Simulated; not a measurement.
The numbers below are computed, except where a source is named.
Neutral californium, configuration [Rn] 5f10 7s2. Code: a radial shooting solver on a logarithmic mesh with Libxc functionals. Model: Dirac Kohn-Sham, BLYP, spin-unpolarised, spherical densities, point nucleus; open shells fill j = l - 1/2 first.

Normalised radial functions P(r) = r R(r) (large component), r in bohr:

```
   r/bohr * 5d5/2, o 6p3/2 (the largest magnitude, 1.32, reaches the edge; | marks zero, & curves that meet)
 0.001858                             &
  0.00218                             &
 0.002559                             &
 0.003003                             &
 0.003524                             &
 0.004135                             &
 0.004892                             &
  0.00574                             *o
 0.006736                             *o
 0.007905                             *o
 0.009277                             *o
  0.01089                             * o
  0.01278                             * o
  0.01499                             |*o
  0.01759                             |* o
  0.02081                             | *o
  0.02442                             | *o
  0.02866                             |  &
  0.03363                             |  o*
  0.03947                             |  o *
  0.04632                             | o    *
  0.05436                             |o       *
  0.06379                            o|         *
  0.07485                          o  |          *
  0.08855                         o   |          *
   0.1039                        o    |        *
   0.1219                         o   |     *
   0.1431                           o |*
   0.1679                        *    |o
   0.1971                  *          |   o
   0.2313              *              |     o
   0.2714              *              |     o
   0.3185                  *          |   o
   0.3767                           *o|
   0.4421                       o     |       *
   0.5188                    o        |                 *
   0.6088                    o        |                        *
   0.7145                        o    |                          *
   0.8384                             |o                       *
   0.9839                             |       o           *
    1.155                             |             &
    1.355                             |        *       o
    1.603                             |   *             o
    1.881                             | *             o
    2.207                             |*           o
     2.59                             *        o
     3.04                             *     o
    3.567                             *  o
    4.186                             * o
    4.912                             *o
    5.765                             &
    6.819                             &
    8.003                             &
    9.391                             &
    11.02                             &
    12.93                             &
```

5d5/2: eigenvalue -120.23 eV, 2 radial nodes at r = 0.146, 0.391 bohr, <r> = 0.786 bohr, 90 % of the charge inside 1.14 bohr. 6p3/2: eigenvalue -20.965 eV, 4 radial nodes at r = 0.0576, 0.161, 0.365, 0.817 bohr, <r> = 1.75 bohr, 90 % of the charge inside 2.56 bohr.

Run time: the calculation behind this took 0.31 s of wall time on one thread (processor not recorded).
